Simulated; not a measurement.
The numbers below are computed, except where a source is named.
Species: Hg3+. Configuration: [Xe] 4f14 5d7 6d2 (not the ground configuration).

Code: a radial shooting solver on a logarithmic mesh with Libxc functionals. Model: non-relativistic Kohn-Sham, TPSS, spin-polarised, spherical densities, point nucleus; open shells are filled with parallel spins first (spin-orbit coupling, left out, can overturn this in heavy ions); meta-GGA in the generalised Kohn-Sham scheme; relativity is left out, which matters for an element this heavy.

Energy parts (Ry):
part                       energy
total                 -36815.5672
kinetic                36807.0115
electron-nucleus      -87393.6254
Hartree                14464.5737
exchange-correlation    -693.5269

Orbitals (lengths in bohr, moments of r in powers of bohr):
| orbital | occ. | eigenvalue (Ry) | <r> |
|---|---|---|---|
| 1s up | 1 | -5520.968 | 0.01892 |
| 1s down | 1 | -5520.968 | 0.01892 |
| 2s up | 1 | -927.2636 | 0.07964 |
| 2s down | 1 | -927.2379 | 0.07964 |
| 2p up | 3 | -891.8169 | 0.06730 |
| 2p down | 3 | -891.7980 | 0.06730 |
| 3s up | 1 | -221.2464 | 0.2007 |
| 3s down | 1 | -221.2392 | 0.2007 |
| 3p up | 3 | -204.5233 | 0.1912 |
| 3p down | 3 | -204.5147 | 0.1912 |
| 3d up | 5 | -173.4391 | 0.1669 |
| 3d down | 5 | -173.4208 | 0.1669 |
| 4s up | 1 | -50.41744 | 0.4408 |
| 4s down | 1 | -50.40243 | 0.4408 |
| 4p up | 3 | -43.14828 | 0.4445 |
| 4p down | 3 | -43.13105 | 0.4446 |
| 4d up | 5 | -29.80632 | 0.4514 |
| 4d down | 5 | -29.78266 | 0.4513 |
| 4f up | 7 | -11.89957 | 0.4712 |
| 4f down | 7 | -11.86566 | 0.4702 |
| 5s up | 1 | -10.54659 | 0.9903 |
| 5s down | 1 | -10.36531 | 0.9873 |
| 5p up | 3 | -8.16629 | 1.061 |
| 5p down | 3 | -7.97282 | 1.059 |
| 5d up | 5 | -4.30189 | 1.290 |
| 5d down | 2 | -4.10235 | 1.296 |
| 5f up | 0 | -1.14779 | 2.939 |
| 6s up | 0 | -2.76407 | 2.316 |
| 6s down | 0 | -2.64069 | 2.302 |
| 6p up | 0 | -2.18172 | 2.647 |
| 6p down | 0 | -2.05230 | 2.597 |
| 6d up | 2 | -1.37911 | 3.463 |

The highest occupied level is 6d up at -18.764 eV. The configuration is held as typed, so some empty levels lie below it. Virial ratio -V/T = 2.00023. The electron density at the nucleus is 3.677e+05 e/bohr^3. The spin density at the nucleus is -2.766 e/bohr^3 (1s -0.007, 2s -0.539, 3s -0.296, 4s 0.835, 5s -2.758). The density falls to 0.001 e/bohr^3 at r = 4.79 bohr. Spin moment in Bohr magnetons: 5.

Time and hardware: the run behind this took 0.36 s of wall time on one thread (processor not recorded).
